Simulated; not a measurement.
The numbers below are computed, except where a source is named.
Task: Ionisation of neutral hassium, [Rn] 5f14 6d6 7s2, to Hs+, [Rn] 5f14 6d5 7s2, under several functionals. Dirac Kohn-Sham, spin-unpolarised, spherical densities, finite nucleus; open shells fill j = l - 1/2 first; a radial shooting solver on a logarithmic mesh with Libxc functionals. Known Delta-SCF values: LDA (Slater exchange, Perdew-Wang correlation) 8.642 eV. What does XLYP give, and what is its highest occupied eigenvalue?

Result: 8.281 eV by Delta-SCF; the 6d5/2 eigenvalue is -4.052 eV. NIST: 7.6 eV (semi-empirical).

Beside tabulated values, note that spin-unpolarised runs miss the spin-polarisation part of the exchange energy of open shells.

Run times: 14 timed runs behind this took 0.21 to 0.24 s of wall time each (median 0.23 s), on one thread (processor not recorded).
